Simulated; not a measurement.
Reactions of `O=CS[SiH3]`.

Computed with an electronic-structure code on PBE0-D4/def2-TZVP structures; ΔE is electronic, products minus reactants. CCSD(T)/CBS adds triple-zeta CCSD(T) − MP2 to the extrapolated MP2 energy (def2 sets, frozen cores). This one scheme is used for every species. For Se outer-core shells are correlated without core-valence functions, which leaves a few kJ/mol of doubt a bond. Scalar relativity is left out up to krypton. Each species was taken in one conformer, which may not be the lowest.

Q: Order these by ΔE at CCSD(T)/CBS, lowest first. (Best estimate.)
A. `O=CS[SiH3]` → `S[SiH]1CO1`
B. `O=CS[SiH3]` → `O[SiH]1CS1`
C. `O=CS[SiH3]` → `CS[Si]O`
D. `O=CS[SiH3]` + `C[SiH](S)Cl` → `C[Si](S)(Cl)C=O` + `[SiH3]S`
E. `O=CS[SiH3]` + `C#CC[SeH]` → `[SiH3]C[SeH]` + `C#CSC=O`
F. `O=CS[SiH3]` → `O[SiH2]C=S`
G. `O=CS[SiH3]` + `BB(C)CC` → `CCB(C)[SiH3]` + `BSC=O`
H. `O=CS[SiH3]` → `C1O[SiH2]S1`

A: B (-31.1 kcal/mol), C (-26.4 kcal/mol), H (-17.1 kcal/mol), F (-8.7 kcal/mol), G (-6.2 kcal/mol), A (-2.9 kcal/mol), D (+5.4 kcal/mol), E (+18.1 kcal/mol).

Largest T1 diagnostic: 0.018, for `BSC=O`.

Wall times of runs on species here (6 to 16 atoms): PBE0-D4/def2-TZVP relaxation (15 runs), 7.5 s to 2.1 min each on 2 to 4 threads; PBE0-D4/def2-TZVP vibrational analysis (11 runs), 28 s to 2.4 min each on 2 threads. They ran on various AMD EPYC, Arm Neoverse and Intel Xeon processors (where recorded). Some hosts were shared, and the program was a development build.
